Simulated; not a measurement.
Results of a calculation; reference values are marked as such.
Fl I, configuration [Rn] 5f14 6d(up 5, down 5) 7s2 7p2 (a chosen configuration; the ground configuration is not known). Level of theory: scalar-relativistic Kohn-Sham, LDA (Slater exchange, Perdew-Wang correlation), spin-polarised, spherical densities, finite nucleus; open shells are filled with parallel spins first (spin-orbit coupling, left out, can overturn this in heavy ions); Fermi nuclear charge, rms radius 6.1 fm (estimated from 0.836 A^(1/3) + 0.57 fm) (a radial shooting solver on a logarithmic mesh with Libxc functionals).

X-ray form factor f0, the Fourier transform of the density (f0(0) = 114):

sin(theta)/lambda (1/angstrom),f0 (electrons)
0.05,112.384
0.1,108.341
0.15,103.193
0.2,97.732
0.25,92.337
0.3,87.202
0.4,78.018
0.5,70.278
0.6,63.739
0.8,53.349
1,45.583
1.25,38.497
1.5,33.311
2,25.561

Cost: the run behind this needed 0.37 s of wall time on one thread (processor not recorded).
